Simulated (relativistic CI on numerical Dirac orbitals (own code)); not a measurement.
## Line list: Electric-dipole lines, Mt XLIX

Computed by Dirac-Coulomb-Breit CI, orbitals from a KLI potential per configuration, model QED, unscaled Slater integrals (own radial code, finite nucleus).

CI space (outside the closed core [Kr]): 4d10.4f14.5s, 4d10.4f14.5p, 4d10.4f14.5d, 4d10.4f13.5s2, 4d10.4f14.5f, 4d10.4f12.5s.5p2, 4d10.4f14.5g, 4d10.4f13.5s.5p, 4d10.4f13.5p2, 4d10.4f12.5s2.5p, 4d10.4f12.5s.5d2, 4d10.4f13.5p.5d, 4d9.4f14.5s2, 4d10.4f14.6s, 4d10.4f13.5s.5d, 4d10.4f12.5s2.5d. Levels of other configurations are missing.

| λ vac (Å) | Lower | Upper | A (s⁻¹) | gf | Branching (%) |
| --- | --- | --- | --- | --- | --- |
| 24.551 | 4d10.4f13.5s2 2F°_7/2 [4] | 4d9.4f14.5s2 2D_5/2 [69] | 6.19e+12 | 3.35e+00 | 95.7 |
| 30.672 | 4d10.4f13.5s.5p 4D_7/2 [6] | 4d10.4f13.5s.5d 4F°_7/2 [61] | 3.06e+12 | 3.45e+00 | 65.6 |
| 30.800 | 4d10.4f13.5s.5p 4D_7/2 [6] | 4d10.4f13.5s.5d 2H°_9/2 [60] | 2.45e+12 | 3.48e+00 | 53.6 |
| 30.905 | 4d10.4f13.5s.5p 4G_5/2 [10] | 4d10.4f13.5s.5d 4H°_7/2 [81] | 3.39e+12 | 3.89e+00 | 73.7 |
| 30.992 | 4d10.4f13.5p2 2F°_7/2 [16] | 4d10.4f13.5p.5d 2F_7/2 [140] | 6.18e+12 | 7.12e+00 | 96.9 |
| 31.147 | 4d10.4f13.5s.5p 2G_7/2 [12] | 4d10.4f13.5s.5d 2H°_9/2 [84] | 5.04e+12 | 7.32e+00 | 98.8 |
| 31.176 | 4d10.4f13.5s.5p 2G_9/2 [7] | 4d10.4f13.5s.5d 2H°_11/2 [63] | 5.11e+12 | 8.93e+00 | 98.9 |
| 31.180 | 4d10.4f13.5p2 2F°_7/2 [16] | 4d10.4f13.5p.5d 2G_9/2 [136] | 5.85e+12 | 8.53e+00 | 96.9 |
| 31.199 | 4d10.4f13.5p2 2F°_5/2 [17] | 4d10.4f13.5p.5d 4H_7/2 [156] | 5.83e+12 | 6.81e+00 | 96.5 |
| 35.711 | 4d10.4f13.5s.5p 4D_7/2 [6] | 4d10.4f13.5p2 4F°_9/2 [36] | 1.99e+12 | 3.80e+00 | 70.0 |
| 35.719 | 4d10.4f13.5s2 2F°_7/2 [4] | 4d10.4f13.5s.5p 2F_7/2 [25] | 3.85e+12 | 5.90e+00 | 100.0 |
| 35.738 | 4d10.4f13.5s2 2F°_5/2 [5] | 4d10.4f13.5s.5p 2F_5/2 [34] | 3.86e+12 | 4.43e+00 | 99.7 |
| 35.955 | 4d10.4f13.5s2 2F°_5/2 [5] | 4d10.4f13.5s.5p 2G_7/2 [33] | 3.76e+12 | 5.83e+00 | 99.9 |
| 35.994 | 4d10.4f13.5s2 2F°_7/2 [4] | 4d10.4f13.5s.5p 2G_9/2 [24] | 3.79e+12 | 7.35e+00 | 100.0 |
| 36.103 | 4d10.4f13.5s2 2F°_7/2 [4] | 4d10.4f13.5s.5p 2D_5/2 [23] | 3.32e+12 | 3.89e+00 | 99.9 |
| 36.303 | 4d10.4f13.5s.5p 2G_9/2 [7] | 4d10.4f13.5p2 2H°_11/2 [38] | 1.85e+12 | 4.38e+00 | 96.1 |
| 36.533 | 4d10.4f14.5s 2S_1/2 [1] | 4d10.4f14.5p 2P°_3/2 [3] | 2.71e+12 | 2.17e+00 | 100.0 |
| 36.861 | 4d10.4f13.5s.5p 2G_9/2 [24] | 4d10.4f13.5p2 4G°_11/2 [178] | 3.15e+12 | 7.71e+00 | 55.0 |
| 59.801 | 4d10.4f13.5s.5p 4G_11/2 [18] | 4d10.4f13.5s.5d 4H°_13/2 [89] | 9.20e+11 | 6.91e+00 | 100.0 |
| 61.537 | 4d10.4f14.5p 2P°_3/2 [3] | 4d10.4f14.5d 2D_5/2 [15] | 8.76e+11 | 2.98e+00 | 99.8 |

Terms are leading LS components. Brackets give the number of a level in order of energy, since labels repeat. The list gives strong lines, with weight on those to low levels, without lines whose two gauges differ by over a factor of 2.5, among the lowest 200 of 1620 levels, so that lines to higher ones, which can be the strongest, are missing. Levels whose partners in the same complex of configurations lie outside the list can be far off, and so can their lines. Rates are taken at the computed energies, electric ones in the length gauge.

At this charge energies of transitions that change n are usually good to better than 1 %, and those within a shell (Δn = 0) to a few per cent.

LS names give the leading component of a level, which can be under half, so a name can repeat, a term be missing and a line seem to break the LS rules.

The run behind this took 1.2 s of wall time on one thread (processor not recorded).
